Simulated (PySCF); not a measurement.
EPR parameters of C4H11N2Si

C4H11N2Si (doublet state).
Geometry (GFN2-xTB, Å), atoms numbered from 1 in this order:
```
atom  x, y, z in Å
C1    -2.2800   -1.6882   -0.0786
C2    -1.5876   -0.8380    0.5950
C3    -0.8741    0.4053    0.0076
C4    -1.4207    1.6525    0.6968
N5     0.5394    0.3001    0.1716
Si6    1.5361   -0.6630   -0.8527
N7     3.1035   -0.4177   -0.1758
H8    -2.5591   -1.7978   -1.1033
H9    -1.4267   -0.9370    1.6610
H10   -1.0832    0.4436   -1.0647
H11   -2.4940    1.7295    0.5417
H12   -0.9397    2.5404    0.2911
H13   -1.2250    1.6090    1.7671
H14    0.8107    0.3603    1.1433
H15    1.2921   -0.1469   -2.2078
H16    1.3268   -2.1126   -0.8097
H17    3.8562   -0.9629   -0.5603
H18    3.4166    0.5296   -0.0341
```

The hyperfine couplings belong to this conformer and change with its torsions.

As a line formula: `[H]/[C]=C\[C@@H](C)N[SiH2]N` [radical].

Computed with PySCF, UKS B3LYP, pcH-1 on C H N Si, non-relativistic, mean-field spin-orbit, GIAO. Isolated species at its GFN2-xTB geometry (one conformer only). Couplings are sensitive to structure, and on GFN2-xTB geometries they can be far from those on DFT ones. No stability test was run, so a lower SCF solution isn't excluded.

* g1, g2, g3: 2.00192, 2.00220, 2.00271
* g_iso: 2.00228
* Form of g: rhombic: the two nearest values differ by 36 % of g3 − g1
* ⟨S²⟩: 0.7585 (exact 0.7500)
* Total energy: -558.02112 Eh

Isotropic coupling and dipolar principal values T1 to T3, in MHz:

```tsv
atom	isotope	a_iso	of which spin–orbit	T1	T2	T3	Mulliken spin population
C1	13C	323.0	-0.1	-78.7	-58.0	136.7	1.01
C2	13C	-27.0	0.0	-19.5	1.1	18.4	-0.16
C3	13C	82.3	0.0	-9.9	-9.0	18.8	0.08
C4	13C	0.4	0.0	-1.1	-1.0	2.0	0.01
N5	14N	-0.8	0.0	-1.0	-0.8	1.8	0.01
Si6	29Si	0.6	0.0	-0.7	0.3	0.4	0.00
N7	14N	0.2	0.0	-0.1	0.0	0.1	0.00
H8	1H	48.9	0.0	-30.9	-7.0	38.0	0.01
H9	1H	103.1	0.0	-6.1	-5.2	11.3	0.04
H10	1H	-6.7	0.0	-6.4	-1.2	7.6	0.00
H11	1H	-0.5	0.0	-1.8	-1.0	2.8	0.00
H12	1H	3.9	0.0	-1.3	-0.8	2.1	0.00
H13	1H	-0.3	0.0	-1.5	-0.8	2.3	0.00
H14	1H	-0.9	0.0	-2.1	-0.3	2.4	0.00
H15	1H	-0.3	0.0	-0.9	-0.7	1.6	0.00
H16	1H	2.8	0.0	-1.4	-1.0	2.4	0.00
H17	1H	0.0	0.0	-0.3	-0.3	0.7	0.00
H18	1H	-0.1	0.0	-0.4	-0.3	0.8	0.00
```

The Mulliken spin populations are largest on C1 (+1.01), C2 (-0.16) and C3 (+0.08). C1 is the only atom above +0.15.

Axes: g1 points within 14° of the C1–H8 bond and g2 points within 4° of the C2–C3 bond.

Under fast tumbling the dipolar parts average out, and these isotropic splittings remain: 1 × 1H (H9, I = 1/2, 2 lines) with 3.68 mT, 1 × 1H (H8, I = 1/2, 2 lines) with 1.74 mT, 1 × 1H (H10, I = 1/2, 2 lines) with 0.24 mT, 1 × 1H (H16, I = 1/2, 2 lines) with 0.10 mT, 3 × 1H (H11/H12/H13, I = 1/2, 4 lines) with 0.04 mT and 1 × 1H (H14, I = 1/2, 2 lines) with 0.03 mT.

Means are taken over nuclei equivalent by connectivity, which assumes that they swap fast.

The 13C coupling of C1 (323.0 MHz) shows only in satellite lines or after enrichment, since that isotope makes up about 1.07 % of natural carbon.

Cost: the PySCF run behind this (18 atoms in its input) took 95 s of wall time on one thread of Arm Neoverse V2, with a peak memory of 1.1 GiB. The host was shared with other jobs.
